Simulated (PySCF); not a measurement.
Job file and geometry (Å, from GFN2-xTB) of an NMR shielding run on `COC(=O)c1ccco1`, C6H6O3, PySCF 2.14.0, density-fitted response routines, GIAO PBE0/pcSseg-1 NMR shielding, non-relativistic, gas phase; density fitting, a coarse starting grid and PySCF grid level 2 are the driver's defaults:

```
{"job": {"kind": "nmr", "xc": "PBE0", "basis": "pcSseg-1"}, "charge": 0, "multiplicity": 1}
C      2.974480     0.018020    -0.554715
O      1.564946     0.135876    -0.669109
C      0.859752    -0.189785     0.422573
O      1.353276    -0.563962     1.459055
C     -0.581294    -0.037009     0.210152
C     -1.618658    -0.271972     1.082109
C     -2.798033     0.031432     0.375234
C     -2.394231     0.426678    -0.868363
O     -1.066057     0.388177    -0.976979
H      3.252446    -1.011770    -0.320866
H      3.347832     0.669006     0.238585
H      3.381161     0.315317    -1.517780
H     -1.526921    -0.615671     2.091263
H     -3.803844    -0.033155     0.735657
H     -2.949268     0.746808    -1.728729
```

Question: What does the program print?

Answer: 
```
coarse grid: 13496 points
cycle   1  E = -457.0980633921  dE =  1.911e+00  |g| = 9.368e-01  |ddm| = 3.705e+00
cycle   2  E = -456.7293953430  dE =  3.687e-01  |g| = 1.689e+00  |ddm| = 2.177e+00
cycle   3  E = -457.2464536843  dE = -5.171e-01  |g| = 2.910e-01  |ddm| = 1.634e+00
cycle   4  E = -457.2609083408  dE = -1.445e-02  |g| = 1.044e-01  |ddm| = 2.681e-01
cycle   5  E = -457.2626708117  dE = -1.762e-03  |g| = 2.240e-02  |ddm| = 6.610e-02
cycle   6  E = -457.2627623968  dE = -9.159e-05  |g| = 1.038e-02  |ddm| = 2.455e-02
cycle   7  E = -457.2627853758  dE = -2.298e-05  |g| = 3.172e-03  |ddm| = 1.042e-02
cycle   8  E = -457.2627874737  dE = -2.098e-06  |g| = 6.295e-04  |ddm| = 2.625e-03
final grid: 133104 points
cycle   9  E = -457.3473559564  dE = -1.520e-05  |g| = 1.590e-02  |ddm| = 3.244e-02
cycle  10  E = -457.3472799851  dE =  7.597e-05  |g| = 2.588e-02  |ddm| = 2.761e-02
cycle  11  E = -457.3474007329  dE = -1.207e-04  |g| = 2.468e-03  |ddm| = 1.841e-02
cycle  12  E = -457.3474019719  dE = -1.239e-06  |g| = 4.137e-04  |ddm| = 1.897e-03
cycle  13  E = -457.3474020002  dE = -2.834e-08  |g| = 1.522e-04  |ddm| = 3.739e-04
cycle  14  E = -457.3474020045  dE = -4.300e-09  |g| = 5.120e-05  |ddm| = 1.347e-04
cycle  15  E = -457.3474020049  dE = -4.202e-10  |g| = 2.271e-05  |ddm| = 5.375e-05
converged SCF energy = -457.3474020049

GIAO shielding tensors (ppm)
atom      isotropic    diamagn.    paramagn.     s11        s22        s33       span
  0 C      133.512     241.376    -107.864    104.037    118.568    177.932     73.895
  1 O      155.331     402.030    -246.699    -22.034    243.645    244.383    266.417
  2 C       21.571     248.464    -226.893    -72.166     65.783     71.095    143.261
  3 O      -66.906     403.730    -470.635   -302.967   -212.132    314.382    617.349
  4 C       35.124     253.049    -217.925    -30.920     42.173     94.118    125.037
  5 C       59.211     251.655    -192.445    -29.476     41.313    165.795    195.270
  6 C       68.178     259.436    -191.257    -17.720     60.398    161.857    179.577
  7 C       36.299     249.111    -212.812    -44.265     45.359    107.801    152.066
  8 O       28.590     396.432    -367.842   -134.913    -40.364    261.048    395.961
  9 H       27.610      27.521       0.089     23.861     25.365     33.603      9.741
 10 H       27.613      27.518       0.095     23.865     25.361     33.612      9.747
 11 H       27.782      27.366       0.416     23.745     26.473     33.129      9.384
 12 H       24.040      32.856      -8.816     21.513     24.014     26.594      5.081
 13 H       24.918      30.713      -5.795     22.928     25.765     26.059      3.131
 14 H       24.151      29.282      -5.131     20.950     25.542     25.961      5.010
```

Question: Turn these shieldings into chemical shifts. Scale: TMS for 13C (σref 186.93) and 1H (σref 31.72); H2O for 17O (σref 336.08) (reference shieldings calculated alike).

Answer: Averaging equivalent atoms: C 2: 165.4; C 4: 151.8; C 7: 150.6; C 5: 127.7; C 6: 118.7; C 0: 53.4; O 3: 403.0; O 8: 307.5; O 1: 180.7; H 12: 7.68; H 14: 7.57; H 13: 6.80; H 9/10/11: 4.05 ppm. Unscaled 17O shifts of doubly bonded oxygen tend to come out too high, by tens of ppm or more. Experimental scales use liquid or dissolved standards, which lie at an offset from isolated H2O (liquid H2O: subtract about 36 ppm).

Size and cost of the density-fitted run: 183 basis functions, 19 s wall time on 1 thread of an x86-64 server CPU, shared host.
